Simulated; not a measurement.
Results of a calculation; reference values are marked as such.
Q: Ionisation of neutral americium, [Rn] 5f7 7s2, to Am+, [Rn] 5f7 7s1, under several functionals. Scalar-relativistic Kohn-Sham, spin-polarised, spherical densities, finite nucleus; open shells are filled with parallel spins first (spin-orbit coupling, left out, can overturn this in heavy ions); a radial shooting solver on a logarithmic mesh with Libxc functionals. The NIST Atomic Spectra Database gives 5.974 eV (measured). Rank these functionals by the error of their Delta-SCF ionisation energy: revPBE; LDA (Slater exchange, VWN5 correlation); Wu-Cohen GGA; OLYP; exchange-only r2SCAN; PBE; exchange-only LDA; r2SCAN; exchange-only PBE; TASK exchange with Perdew-Wang LDA correlation.

A: From best to worst: LDA (Slater exchange, VWN5 correlation) 6.109 eV (+0.135); PBE 5.818 eV (-0.156); Wu-Cohen GGA 5.725 eV (-0.249); revPBE 5.723 eV (-0.251); OLYP 5.663 eV (-0.311); r2SCAN 5.469 eV (-0.504); exchange-only PBE 5.196 eV (-0.778); exchange-only LDA 4.967 eV (-1.007); TASK exchange with Perdew-Wang LDA correlation 4.946 eV (-1.028); exchange-only r2SCAN 4.620 eV (-1.354). Open shells are spherical and high-spin; term and fine-structure splittings are not resolved. Spin-orbit splitting is averaged out at the scalar-relativistic level.

Run times: 20 timed runs behind this took 0.39 to 2.3 s of wall time each (median 0.45 s), on one thread of Arm Neoverse N1. The hosts were shared with other jobs, which can slow a run.
